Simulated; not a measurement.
## Nudged elastic band run: GeH4O3

Input file:

```yaml
crystal:
  periodic: [false, false, false]
  atoms:
    - { symbol: Ge, position_ang: [0.009968, -0.025974, 0.541024] }
    - { symbol: H, position_ang: [-0.11777, 0.284195, 2.028665] }
    - { symbol: O, position_ang: [1.698093, -0.505798, 0.281782] }
    - { symbol: H, position_ang: [1.963372, -0.403825, -0.643781] }
    - { symbol: O, position_ang: [-0.424215, 1.371846, -0.453286] }
    - { symbol: H, position_ang: [-1.047509, 1.106857, -1.144712] }
    - { symbol: O, position_ang: [-1.092031, -1.298247, -0.038083] }
    - { symbol: H, position_ang: [-0.692607, -2.177554, 0.015591] }
basis:
  gaussian: { orbitals: def2-mTZVP }
hamiltonian:
  xc: r2scan
  dispersion: d4
neb:
  order_check: false
  images: 9
  f_tol: 0.05
  max_iterations: 60
  final_atoms:
    - { symbol: Ge, position_ang: [-0.98304784, 0.19858205, 0.69346623] }
    - { symbol: H, position_ang: [1.70296434, -0.31008524, 1.59048059] }
    - { symbol: O, position_ang: [1.41311165, 0.08070695, 0.75212962] }
    - { symbol: H, position_ang: [1.31568002, -0.67840071, 0.14429663] }
    - { symbol: O, position_ang: [-0.91849244, 1.40386103, -0.62841969] }
    - { symbol: H, position_ang: [-0.70048731, 0.97550869, -1.47166936] }
    - { symbol: O, position_ang: [-0.62158694, -1.23609566, -0.43051317] }
    - { symbol: H, position_ang: [-0.91084048, -2.0825771, -0.06257085] }
  initial_path:
    images:
      - { positions_ang: [[0.009968, -0.025974, 0.541024], [-0.11777, 0.284195, 2.028665], [1.698093, -0.505798, 0.281782], [1.963372, -0.403825, -0.643781], [-0.424215, 1.371846, -0.453286], [-1.047509, 1.106857, -1.144712], [-1.092031, -1.298247, -0.038083], [-0.692607, -2.177554, 0.015591]] }
      - { positions_ang: [[0.00822249, -0.02084241, 0.43252139], [0.08441179, 0.22862375, 1.92375093], [1.73689698, -0.40371478, 0.33570822], [2.01318522, -0.51252987, -0.42607011], [-0.50378059, 1.3855879, -0.48532664], [-1.19291334, 1.12698472, -1.08684729], [-1.03711313, -1.32820228, -0.15115583], [-0.81160842, -2.12440702, 0.04461934]] }
      - { positions_ang: [[0.00647699, -0.01571083, 0.32401879], [0.28659359, 0.1730525, 1.81883685], [1.77570095, -0.30163157, 0.38963444], [2.06299844, -0.62123474, -0.20835923], [-0.58334618, 1.39932979, -0.51736727], [-1.33831768, 1.14711244, -1.02898258], [-0.98219526, -1.35815756, -0.26422866], [-0.93060984, -2.07126005, 0.07364767]] }
      - { positions_ang: [[0.00473148, -0.01057924, 0.21551618], [0.48877538, 0.11748125, 1.71392278], [1.81450493, -0.19954835, 0.44356066], [2.11281165, -0.72993961, 0.00935166], [-0.66291176, 1.41307169, -0.54940791], [-1.48372202, 1.16724016, -0.97111788], [-0.9272774, -1.38811284, -0.3773015], [-1.04961126, -2.01811307, 0.10267601]] }
      - { positions_ang: [[0.00298597, -0.00544765, 0.10701357], [0.69095717, 0.06191, 1.6090087], [1.8533089, -0.09746513, 0.49748688], [2.16262487, -0.83864448, 0.22706254], [-0.74247735, 1.42681358, -0.58144854], [-1.62912635, 1.18736788, -0.91325317], [-0.87235953, -1.41806812, -0.49037433], [-1.16861268, -1.96496609, 0.13170434]] }
      - { positions_ang: [[0.00124046, -0.00031606, -0.00148903], [0.89313897, 0.00633876, 1.50409463], [1.89211288, 0.00461809, 0.55141309], [2.21243809, -0.94734935, 0.44477343], [-0.82204294, 1.44055548, -0.61348918], [-1.77453069, 1.2074956, -0.85538846], [-0.81744166, -1.4480234, -0.60344716], [-1.2876141, -1.91181911, 0.16073268]] }
      - { positions_ang: [[-0.1956172, 0.03946356, 0.13750202], [1.05510404, -0.05694604, 1.52137182], [1.79631263, 0.01983586, 0.5915564], [2.03308648, -0.89355962, 0.38467807], [-0.84133284, 1.43321659, -0.61647528], [-1.55972202, 1.16109822, -0.97864464], [-0.77827072, -1.40563785, -0.56886036], [-1.21225938, -1.94597071, 0.11607197]] }
      - { positions_ang: [[-0.39247486, 0.07924318, 0.27649307], [1.21706911, -0.12023084, 1.53864901], [1.70051238, 0.03505363, 0.6316997], [1.85373486, -0.8397699, 0.32458271], [-0.86062274, 1.4258777, -0.61946138], [-1.34491334, 1.11470084, -1.10190082], [-0.73909977, -1.3632523, -0.53427356], [-1.13690465, -1.98012231, 0.07141127]] }
      - { positions_ang: [[-0.58933252, 0.1190228, 0.41548412], [1.37903419, -0.18351564, 1.5559262], [1.60471214, 0.0502714, 0.67184301], [1.67438325, -0.78598017, 0.26448735], [-0.87991264, 1.41853881, -0.62244749], [-1.13010466, 1.06830346, -1.225157], [-0.69992883, -1.32086675, -0.49968676], [-1.06154993, -2.01427391, 0.02675056]] }
      - { positions_ang: [[-0.78619018, 0.15880242, 0.55447518], [1.54099926, -0.24680044, 1.5732034], [1.50891189, 0.06548917, 0.71198631], [1.49503163, -0.73219044, 0.20439199], [-0.89920254, 1.41119992, -0.62543359], [-0.91529598, 1.02190607, -1.34841318], [-0.66075788, -1.27848121, -0.46509997], [-0.9861952, -2.0484255, -0.01791014]] }
      - { positions_ang: [[-0.98304784, 0.19858205, 0.69346623], [1.70296434, -0.31008524, 1.59048059], [1.41311165, 0.08070695, 0.75212962], [1.31568002, -0.67840071, 0.14429663], [-0.91849244, 1.40386103, -0.62841969], [-0.70048731, 0.97550869, -1.47166936], [-0.62158694, -1.23609566, -0.43051317], [-0.91084048, -2.0825771, -0.06257085]] }
```

Launched with:

```bash
$ dft run input.yaml --threads 4 --pin off --max-ram 5120MiB --backend cpu --events-out ev --progress --plain --runs-dir out
```

Output, in part (warnings, iteration lines, the closing report on the highest movable image, with atoms numbered from 0):

```
NEB end point (image 0): max|allowed force component| = 1.951e-2 eV/Å (the criterion of neb.relax_end_points is 1.000e-2)
NEB end point (image 10): max|allowed force component| = 1.744e-2 eV/Å (the criterion of neb.relax_end_points is 1.000e-2)
NEB iter   1: max|band force component| = 2.218e1 eV/Å  barrier→ = 4.7270 eV  barrier← = 4.2346 eV  Δτ_max = 0.2000 Å  (316 SCF iters)
NEB iter   2: max|band force component| = 2.445e0 eV/Å  barrier→ = 2.7168 eV  barrier← = 2.2244 eV  Δτ_max = 0.1992 Å  (324 SCF iters)
NEB iter   3: max|band force component| = 1.429e0 eV/Å  barrier→ = 2.2628 eV  barrier← = 1.7704 eV  Δτ_max = 0.2000 Å  (299 SCF iters)
NEB iter   4: max|band force component| = 7.204e-1 eV/Å  barrier→ = 2.1076 eV  barrier← = 1.6153 eV  Δτ_max = 0.0635 Å  (300 SCF iters)
NEB iter   5: max|band force component| = 1.539e0 eV/Å  barrier→ = 2.1454 eV  barrier← = 1.6530 eV  CI = image 6  Δτ_max = 0.1748 Å  (277 SCF iters)
NEB iter   6: max|band force component| = 9.289e-1 eV/Å  barrier→ = 2.4385 eV  barrier← = 1.9461 eV  CI = image 6  Δτ_max = 0.0647 Å  (294 SCF iters)
NEB iter   7: max|band force component| = 3.840e-1 eV/Å  barrier→ = 2.4147 eV  barrier← = 1.9224 eV  CI = image 6  Δτ_max = 0.0871 Å  (273 SCF iters)
NEB iter   8: max|band force component| = 1.532e-1 eV/Å  barrier→ = 2.3959 eV  barrier← = 1.9035 eV  CI = image 6  Δτ_max = 0.0894 Å  (276 SCF iters)
NEB iter   9: max|band force component| = 1.398e-1 eV/Å  barrier→ = 2.3839 eV  barrier← = 1.8915 eV  CI = image 6  Δτ_max = 0.0893 Å  (277 SCF iters)
NEB iter  10: max|band force component| = 1.800e-1 eV/Å  barrier→ = 2.3740 eV  barrier← = 1.8816 eV  CI = image 6  Δτ_max = 0.0449 Å  (277 SCF iters)
NEB iter  11: max|band force component| = 1.543e-1 eV/Å  barrier→ = 2.3707 eV  barrier← = 1.8783 eV  CI = image 6  Δτ_max = 0.0451 Å  (272 SCF iters)
NEB iter  12: max|band force component| = 5.466e-2 eV/Å  barrier→ = 2.3690 eV  barrier← = 1.8766 eV  CI = image 6  Δτ_max = 0.0894 Å  (274 SCF iters)
NEB iter  13: max|band force component| = 1.244e-1 eV/Å  barrier→ = 2.3686 eV  barrier← = 1.8762 eV  CI = image 6  Δτ_max = 0.0449 Å  (276 SCF iters)
NEB iter  14: max|band force component| = 5.608e-2 eV/Å  barrier→ = 2.3682 eV  barrier← = 1.8758 eV  CI = image 6  Δτ_max = 0.0893 Å  (275 SCF iters)
NEB iter  15: max|band force component| = 5.326e-2 eV/Å  barrier→ = 2.3682 eV  barrier← = 1.8758 eV  CI = image 6  Δτ_max = 0.0901 Å  (258 SCF iters)
NEB iter  16: max|band force component| = 8.935e-2 eV/Å  barrier→ = 2.3682 eV  barrier← = 1.8758 eV  CI = image 6  Δτ_max = 0.0450 Å  (253 SCF iters)
NEB iter  17: max|band force component| = 8.821e-2 eV/Å  barrier→ = 2.3682 eV  barrier← = 1.8758 eV  CI = image 6  Δτ_max = 0.0449 Å  (245 SCF iters)
NEB iter  18: max|band force component| = 6.451e-2 eV/Å  barrier→ = 2.3682 eV  barrier← = 1.8758 eV  CI = image 6  Δτ_max = 0.0450 Å  (230 SCF iters)
NEB iter  19: max|band force component| = 4.724e-2 eV/Å  barrier→ = 2.3682 eV  barrier← = 1.8758 eV  CI = image 6  Δτ_max = 0.0000 Å  (493 SCF iters)
Total energy: -62723.30614926 eV, -2305.0389856016 hartree
Atom 0 at    -0.312190     0.057507     0.551804 Å, force     0.000009     0.000041     0.000020 eV/Å
Atom 1 at     0.922447    -0.016981     1.611019 Å, force     0.000017    -0.000060     0.000025 eV/Å
Atom 2 at     1.666787     0.041271     0.353256 Å, force     0.000054     0.000127    -0.000034 eV/Å
Atom 3 at     1.971295    -0.862775     0.154648 Å, force    -0.000114    -0.000077     0.000018 eV/Å
Atom 4 at    -0.807999     1.441945    -0.433289 Å, force    -0.000023     0.000031    -0.000021 eV/Å
Atom 5 at    -1.239366     1.128438    -1.243918 Å, force    -0.000000     0.000012     0.000013 eV/Å
Atom 6 at    -0.844954    -1.324057    -0.461013 Å, force     0.000077    -0.000093    -0.000049 eV/Å
Atom 7 at    -1.058720    -2.113848     0.054694 Å, force    -0.000021     0.000019     0.000028 eV/Å
Dipole moment:    -0.125034    -0.594866     0.168902 e Å
```

It converged. The profile has 2 maxima (images 2, 6) with wells between them (image 3): this band takes more than one step, which may be the mechanism or a detour left from its start path. Neighbouring images differ by up to 1.7 eV, so the band resolves the path poorly. A vibrational analysis at the climbing image gives one clearly imaginary mode, 1306i cm⁻¹: a first-order saddle point. The orbitals stay closed-shell, which can raise the energy where a bond breaks towards radicals; this wasn't checked here.

Final band (atoms are numbered from 1 in the order of the input):

| image | path coordinate (Å) | energy (eV) | Ge1–H2 (Å) | Ge1–O3 (Å) | H2–O3 (Å) |
| --- | --- | --- | --- | --- | --- |
| 0 | 0.00 | 0.00 | 1.52 | 1.77 | 2.64 |
| 1 | 0.77 | 0.02 | 1.53 | 1.77 | 2.62 |
| 2 | 1.54 | 0.05 | 1.52 | 1.76 | 2.65 |
| 3 | 2.31 | 0.00 | 1.53 | 1.77 | 2.75 |
| 4 | 3.06 | 0.06 | 1.53 | 1.77 | 2.73 |
| 5 | 3.82 | 0.63 | 1.52 | 1.78 | 2.27 |
| 6 | 4.57 | 2.37 | 1.63 | 1.99 | 1.46 |
| 7 | 5.02 | 1.24 | 1.94 | 2.20 | 1.04 |
| 8 | 5.47 | 0.68 | 2.44 | 2.37 | 0.97 |
| 9 | 5.93 | 0.53 | 2.78 | 2.40 | 0.97 |
| 10 | 6.38 | 0.49 | 2.88 | 2.40 | 0.97 |

Time of the run: 2.1 min on 4 threads of AMD EPYC 9R45 96-Core Processor (Zen 5), with other jobs on the host, peak memory 0.2 GiB.
